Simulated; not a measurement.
The curium ion Cm+, 95 electrons, occupied as [Rn] 5f7 7s2.

Method: Dirac Kohn-Sham, PBE, spin-unpolarised, spherical densities, finite nucleus; open shells fill j = l - 1/2 first; Fermi nuclear charge, rms radius 5.8153 fm; computed with a radial shooting solver on a logarithmic mesh with Libxc functionals.

Energy parts (hartree):
total: -31339.3078
kinetic: 39260.4037
electron-nucleus: -81664.4503
Hartree: 11582.6461
exchange-correlation: -517.9073

Orbitals (lengths in bohr, moments of r in powers of bohr; <r^-3> diverges for s and p1/2; r(max) is where P^2 peaks; r(90%) holds 90 % of the orbital's charge):
orbital  occ.  eigenvalue (hartree)  r(90%)    r(max)  <r^-3>  small-component weight
1s1/2       2             -4717.465  0.0238  0.007512       -                1.41e-01
2s1/2       2             -895.9273  0.0840   0.04546       -                3.34e-02
2p1/2       2             -866.3215  0.0724   0.03201       -                3.37e-02
2p3/2       4             -692.1656  0.0868   0.04148   41290                2.79e-02
3s1/2       2             -229.5388   0.204    0.1286       -                1.16e-02
3p1/2       2             -215.7862   0.196    0.1186       -                1.15e-02
3p3/2       4             -175.2121   0.223    0.1373   10440                9.85e-03
3d3/2       4             -153.3382   0.199    0.1053    1866                9.74e-03
3d5/2       6             -145.3092   0.206    0.1102    1399                9.33e-03
4s1/2       2             -60.21496   0.428    0.2856       -                4.26e-03
4p1/2       2             -53.88373   0.429    0.2810       -                4.17e-03
4p3/2       4             -43.07888   0.482    0.3167    2820                3.52e-03
4d3/2       4             -32.99038   0.486    0.3038   477.4                3.30e-03
4d5/2       6             -31.03224   0.502    0.3138   347.8                3.15e-03
4f5/2       6             -17.74974   0.501    0.2643   88.19                2.81e-03
4f7/2       8             -17.22108   0.509    0.2686   82.06                2.75e-03
5s1/2       2             -13.91362   0.866    0.5867       -                1.43e-03
5p1/2       2             -11.36677   0.903    0.6007       -                1.33e-03
5p3/2       4              -8.67904    1.02    0.6732   698.2                1.10e-03
5d3/2       4              -4.93264    1.15    0.7193   99.77                8.92e-04
5d5/2       6              -4.53138    1.19    0.7425   71.48                8.40e-04
6s1/2       2              -2.32064    1.91     1.236       -                3.51e-04
6p1/2       2              -1.56558    2.16     1.341       -                2.82e-04
6p3/2       4              -1.12749    2.53     1.541   107.4                2.07e-04
5f5/2       6              -0.54626    1.94    0.9115   9.018                4.20e-04
5f7/2       1              -0.49510    2.01    0.9299   8.127                3.99e-04
7s1/2       2              -0.38492    5.02     3.088       -                5.08e-05

The highest occupied level is 7s1/2 at -10.474 eV. The electron density at the nucleus is 8.671e+06 e/bohr^3. For comparison, the ionisation energy in NIST's Atomic Spectra Database is 12.4 eV (semi-empirical). In exact Kohn-Sham theory the highest level is minus the ionisation energy, but local and semilocal functionals leave it too shallow, through self-interaction and a potential that decays too fast; potentials with the right tail come closer. Summed over all electrons, <r^2> = 78.55 bohr^2, which gives a Langevin (diamagnetic) susceptibility term of -62.2 x 10^-6 cm^3/mol.

Beside tabulated values, note that spin-unpolarised runs miss the spin-polarisation part of the exchange energy of open shells.

The calculation behind this took 0.28 s (wall time) on one thread (processor not recorded).
